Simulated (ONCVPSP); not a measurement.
## Pseudopotential generation for actinium: ONCV, PBE, scalar-relativistic.

- Element: Ac
- Generator: ONCVPSP 4.0.1
- Type: optimised norm-conserving Vanderbilt (ONCV)
- Functional: PBE
- Relativity: scalar-relativistic
- Frozen core: [Xe] 4f14 5d10
- Valence charge: 11
- Reference configuration: 6s2 6p6 6d1 7s2
- Partial waves: 6s+7s: rc 3.00 bohr, ncon 3, nbas 7, qcut 3.8 1/bohr, 2 projectors; 6p: rc 3.30 bohr, ncon 4, nbas 7, qcut 3.4 1/bohr, 3 projectors, debl 2.6 Ha; 6d: rc 3.35 bohr, ncon 4, nbas 7, qcut 2.4 1/bohr, 2 projectors, debl 2.8 Ha; f scattering state at 0.37 Ha: rc 3.10 bohr, ncon 4, nbas 7, qcut 3.8 1/bohr, 2 projectors, debl 1.2 Ha
- Local potential: polynomial inside 2.30 bohr (lpopt 4, dvloc0 6 Ha)
- Core correction: Teter function, fcfact 5.5, rcfact 1.15

In the f channel the program set the typed energies aside and used 0.001, 1.201 Ha.

Poles of the logarithmic derivatives, all-electron (AE) and pseudo (PS). Narrow ghost or core levels that the grid stepped over were put in at their known energies. s: poles at -1.4, 1.4 (AE) and -1.4, 1.4 (PS) Ha. p: poles at -0.7, 1.6 (AE) and -0.7, 1.6, 4.9 (PS) Ha. d: poles at -2.9, 0.3, 2.6 (AE) and 0.3, 2.6 (PS) Ha. f: poles at 0.1, 1.9 (AE) and 0.1, 2.0 (PS) Ha. Test radii: s 3.04, p 3.35, d 3.41, f 3.15 bohr.

* Cutoffs needed: 5.0 Ha and 13 Ha (the cutoffs (Ha) at which the residual kinetic energy of the hardest occupied pseudo-wave falls to 1 and 0.1 mHa per electron) The cutoffs count occupied waves only; projector 2 of the f channel, the hardest unoccupied one, needs 27 Ha at the loose tolerance.
* Ghost test: no bound ghost flagged; GHOST(+) flagged for p at 136.1 eV, s at 307.8 eV
* Configuration tests: 1 of 4 tests not solved or not reliable
* rms error of d²Exc/dni dnj: 4.67 mHa without and 0.43 mHa with the model core

Cost: the ONCVPSP run behind this took 6.1 s of wall time on one thread (processor not recorded).
